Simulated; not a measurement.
Species: Sg V. Configuration: [Rn] 5f14 6d2 (the NIST ground configuration).

Calculated with a radial shooting solver on a logarithmic mesh with Libxc functionals: Dirac Kohn-Sham, BLYP, spin-unpolarised, spherical densities, point nucleus; open shells are shared between the two j in proportion to 2j + 1.

Energy parts (hartree):
total: -40826.7506
kinetic: 55854.5116
electron-nucleus: -110708.7608
Hartree: 14658.3020
exchange-correlation: -630.8034

Orbitals (lengths in bohr, moments of r in powers of bohr; <r^-3> diverges for s and p1/2; r(max) is where P^2 peaks):
orbital,occ.,eigenvalue (hartree),r(max),<r^-3>,<r>,<r^4>,small-component weight
1s1/2,2,-6100.164,0.006024,-,0.01081,8.677e-08,1.81e-01
2s1/2,2,-1208.299,0.03827,-,0.04451,0.00001085,4.39e-02
2p1/2,2,-1168.862,0.02593,-,0.03519,5.905e-06,4.41e-02
2p3/2,4,-874.9325,0.03693,59890,0.04757,0.00001509,3.45e-02
3s1/2,2,-319.3288,0.1094,-,0.1172,0.0003884,1.53e-02
3p1/2,2,-301.7141,0.1004,-,0.1092,0.0003210,1.53e-02
3p3/2,4,-231.5122,0.1218,15840,0.1313,0.0006322,1.25e-02
3d3/2,4,-205.8567,0.09254,2859,0.1122,0.0003853,1.24e-02
3d5/2,6,-193.1121,0.09793,1995,0.1184,0.0004607,1.17e-02
4s1/2,2,-89.13550,0.2425,-,0.2521,0.007417,5.86e-03
4p1/2,2,-80.94753,0.2376,-,0.2487,0.007309,5.75e-03
4p3/2,4,-61.39838,0.2774,4515,0.2898,0.01319,4.66e-03
4d3/2,4,-49.13822,0.2636,788.2,0.2821,0.01280,4.44e-03
4d5/2,6,-45.82089,0.2742,531.7,0.2934,0.01484,4.20e-03
4f5/2,6,-29.67748,0.2262,141.7,0.2738,0.01286,3.85e-03
4f7/2,8,-28.72562,0.2307,129.7,0.2791,0.01378,3.76e-03
5s1/2,2,-22.73944,0.4876,-,0.5053,0.1137,2.13e-03
5p1/2,2,-19.26161,0.4955,-,0.5177,0.1285,2.02e-03
5p3/2,4,-13.92668,0.5727,1223,0.6018,0.2344,1.58e-03
5d3/2,4,-9.00431,0.5984,187.8,0.6470,0.3349,1.35e-03
5d5/2,6,-8.23273,0.6214,123.8,0.6740,0.3954,1.26e-03
5f5/2,6,-2.63264,0.6976,21.26,0.8487,1.312,8.05e-04
5f7/2,8,-2.49589,0.7122,18.95,0.8716,1.475,7.68e-04
6s1/2,2,-4.81102,0.9976,-,1.077,2.373,5.62e-04
6p1/2,2,-3.68842,1.065,-,1.173,3.451,4.71e-04
6p3/2,4,-2.73816,1.270,204.1,1.412,7.256,3.24e-04
6d3/2,0.8,-1.51887,1.582,19.19,1.848,23.05,1.81e-04
6d5/2,1.2,-1.44183,1.663,12.28,1.938,27.67,1.64e-04

The highest occupied level is 6d5/2 at -39.234 eV. Summed over all electrons, <r^2> = 46.07 bohr^2, which gives a Langevin (diamagnetic) susceptibility term of -36.5 x 10^-6 cm^3/mol. The density falls to 0.001 e/bohr^3 at r = 3.39 bohr. For comparison, the ionisation energy in NIST's Atomic Spectra Database is 47.2 eV (semi-empirical). In exact Kohn-Sham theory the highest level is minus the ionisation energy, but local and semilocal functionals leave it too shallow, through self-interaction and a potential that decays too fast; potentials with the right tail come closer.

Beside tabulated values, note that spin-unpolarised runs miss the spin-polarisation part of the exchange energy of open shells.

The run behind this took 0.31 s on one thread (processor not recorded).
